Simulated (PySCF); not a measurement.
Isomers of C5H9BO2, from PBE0-D3(BJ)/def2-SVP geometry optimisation, gas phase (PySCF 2.14.0). One conformer each, no zero-point energy, no frequencies.

Question: Which is lowest in electronic energy at this level?
A. `[BH:1]1[O:2][CH2:3][C@@H:4]([CH:5]2[CH2:6][CH2:7]2)[O:8]1` with C3–C4–C5–C6 -91°: A = 5371, B = 1385, C = 1178 MHz, dipole 2.57 D
B. `[CH2:1]=[C:2]([CH3:3])[C:4](=[CH2:5])[B:6]([OH:7])[OH:8]` with C1–C2–C4–C5 179°, C4–B6–O7–H 178°, C4–B6–O8–H 6°: A = 3241, B = 1485, C = 1092 MHz, dipole 1.28 D
C. `[CH3:1][CH2:2][C:3]1=[CH:4][CH:5]=[O+:6][BH2-:7][O:8]1` with C1–C2–C3–C4 167°, C3–C4–C5–O6 -13°, C5–O6–B7–O8 37°, O6–B7–O8–C3 -38°, C2–C3–O8–B7 -168°: A = 4690, B = 1478, C = 1176 MHz, dipole 4.91 D
D. `[CH2:1]=[CH:2][CH2:3]/[CH:4]=[CH:5]/[B:6]([OH:7])[OH:8]` with C1–C2–C3–C4 -120°, C2–C3–C4–C5 123°, C5–B6–O7–H 0°, C5–B6–O8–H 178°: A = 5189, B = 744.4, C = 709.1 MHz, dipole 1.07 D

Answer: B. That is `C=C(C)C(=C)B(O)O`, 5.0 kcal/mol below the next.

```csv
SMILES,mapped SMILES,E (Eh),relative (kcal/mol),relative (kJ/mol),dipole (D)
C=C(C)C(=C)B(O)O,[CH2:1]=[C:2]([CH3:3])[C:4](=[CH2:5])[B:6]([OH:7])[OH:8],-370.63612,0.0,0.0,1.28
C=CC/C=C/B(O)O,[CH2:1]=[CH:2][CH2:3]/[CH:4]=[CH:5]/[B:6]([OH:7])[OH:8],-370.62814,5.0,21.0,1.07
B1OC[C@@H](C2CC2)O1,[BH:1]1[O:2][CH2:3][C@@H:4]([CH:5]2[CH2:6][CH2:7]2)[O:8]1,-370.61764,11.6,48.5,2.57
CCC1=CC=[O+][BH2-]O1,[CH3:1][CH2:2][C:3]1=[CH:4][CH:5]=[O+:6][BH2-:7][O:8]1,-370.59541,25.5,106.9,4.91
```

As drawn, the lowest has an O–H bond, which the highest lacks.

Timing: 4 timed runs behind this (PBE0-D3(BJ)/def2-SVP geometry optimisation; inputs of 17 atoms) took 66 s to 4.8 min of wall time each, on one thread of Arm Neoverse N1 or Arm Neoverse V2. The hosts were shared with other jobs, which can slow a run.
